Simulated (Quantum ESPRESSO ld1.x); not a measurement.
Q: Coulomb parameter of the 5f shell of the neptunium ion Np+ in the model configuration [Rn] 5f3 6d2 7s1, as a second difference U = [E(n + 0.5) + E(n - 0.5) - 2 E(n)] / (0.5)^2 with all orbitals relaxed. "Bare": the charge of the atom changes with n. "Screened": the 6d shell takes up the change at fixed total charge, which measures U(5f,5f) + U(6d,6d) - 2 U(5f,6d). Method: scalar-relativistic Kohn-Sham, PBE, spin-unpolarised, spherical densities, point nucleus; computed with ld1.x of Quantum ESPRESSO 7.5. Estimate both.

A: U(bare) = 11.671 eV, U(screened by 6d) = 2.455 eV, against the Slater integral F0(5f,5f) = 18.745 eV with frozen orbitals.

Timing: 5 timed runs behind this needed 0.88 to 0.94 s of wall time each (median 0.91 s), on one thread of Intel Xeon at 2.6 GHz. The hosts were shared, so the times are rough.
